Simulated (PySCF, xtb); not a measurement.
1,4-dioxane (C4H8O2), SMILES C1OCCOC1, in the twist-boat conformer (D2 symmetry), not the chair that the real molecule takes.

GFN2-xTB (xtb) at its own geometry gives an orbital gap of 10.70 eV and a dipole moment of 0.00 D.

Geometry optimised at ωB97X-D3(BJ)/def2-SVP. Only the twist-boat was computed, at both levels; the chair lies lower in energy.

Question: What does M06-2X/def2-TZVP in PySCF give? (Estimate from the structure and the level; the computed values follow.)

Answer: gap 10.56 eV (levels -8.69 and 1.87 eV), dipole 0.00 D.
